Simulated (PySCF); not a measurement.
H2Al2F4, singlet, geometry from GFN2-xTB (such geometries of metal compounds can be far from the true shape).

Input for PySCF:
```python
from pyscf import gto, scf, dft

mol = gto.M(
    atom='''
Al    1.268999    0.003900    0.002158
Al   -1.268999   -0.003900   -0.002158
H    -0.003736    1.213257    0.004114
F     2.027905    0.001340    1.446256
F     2.032782    0.011141   -1.439350
H     0.003736   -1.213257   -0.004114
F    -2.032782   -0.011141    1.439350
F    -2.027905   -0.001340   -1.446256
''',
    basis='pc-2',
    charge=0,
    spin=0,
    verbose=4,
)

mf = dft.RKS(mol)
mf.xc = 'b3lyp'
mf = mf.density_fit(auxbasis='def2-universal-jkfit')
mf.kernel()
```

Problem. What does this run give for the total energy, HOMO-LUMO gap, Mulliken (on the basis functions themselves) charges in atom order, HOMO energy, number of basis functions, dipole moment?

Solution. 
```yaml
total_energy: -886.0259 Eh
HOMO-LUMO gap: 8.40 eV
Mulliken (on the basis functions themselves) charges in atom order: Al1 1.31, Al2 1.31, H3 -0.29, F4 -0.51, F5 -0.51, H6 -0.29, F7 -0.51, F8 -0.51
HOMO energy: -10.41 eV
number_of_basis_functions: 216
dipole_moment: 0.00 D
```
